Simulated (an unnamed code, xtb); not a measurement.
Final energies of Sn(Et)4 (drawn as C[CH2][Sn]([CH2]C)([CH2]C)[CH2]C), multiplicity 1 in kcal/mol relative to the start "torsions set: C1-C2-Sn3-C4 = 180 deg, C2-Sn3-C4-C5 = 60 deg", each level at its own relaxed geometry (xtb for GFN2-xTB, else the unnamed code in def2-SVP with def2 ECPs; the unnamed code runs restricted). A few starts can't show that the lowest structure is among them.

PBE started from a stationary point reached with GFN2-xTB; PBE0 started from a stationary point reached with GFN2-xTB, and so inherits that basin.

The structure taken as zero, at PBE0/def2-SVP with def2 ECPs:

```xyz
29

C     -2.4739     1.1748     0.8416
C     -1.8132     0.2656    -0.1875
Sn     0.2975    -0.1060     0.1910
C      1.0811    -1.4446    -1.3370
C      0.6380    -1.1274    -2.7605
C      0.5160    -1.0371     2.1447
C     -0.2621    -2.3371     2.3065
C      1.3609     1.7928     0.1887
C      1.1608     2.6395    -1.0627
H     -2.4203     0.7529     1.8586
H     -1.9956     2.1673     0.8812
H     -3.5420     1.3428     0.6206
H     -2.3184    -0.7139    -0.2275
H     -1.8984     0.6937    -1.2001
H      0.7736    -2.4654    -1.0545
H      2.1806    -1.4243    -1.2550
H     -0.4587    -1.1540    -2.8658
H      1.0480    -1.8481    -3.4888
H      0.9660    -0.1260    -3.0829
H      1.5934    -1.2013     2.3128
H      0.1996    -0.2955     2.8970
H      0.0534    -3.1004     1.5765
H     -0.1260    -2.7783     3.3089
H     -1.3454    -2.1883     2.1669
H      1.0336     2.3428     1.0870
H      2.4296     1.5681     0.3429
H      1.5216     2.1275    -1.9694
H      0.0986     2.8808    -1.2318
H      1.7016     3.5994    -1.0013
```
Charge 0, spin multiplicity 1.

Some of these ends are very flat (a mode under 20 cm⁻¹), so their symmetry is not resolved and earns no star.

| start | ends at PBE0 as | GFN2-xTB | PBE | PBE0 |
|---|---|---|---|---|
| torsions set: C1-C2-Sn3-C4 = 180 deg, C2-Sn3-C4-C5 = 60 deg | same bonds (C1) | 0.0 | 0.0 | 0.0 |
| torsions set: C1-C2-Sn3-C4 = 60 deg, C2-Sn3-C4-C5 = 90 deg | same bonds (C2); against the zero: another conformation or arrangement | 0.2 | 0.2 | ? |

### Question
Estimate the withheld PBE0 energies.

### Answer

- torsions set: C1-C2-Sn3-C4 = 60 deg, C2-Sn3-C4-C5 = 90 deg, PBE0: 0.3
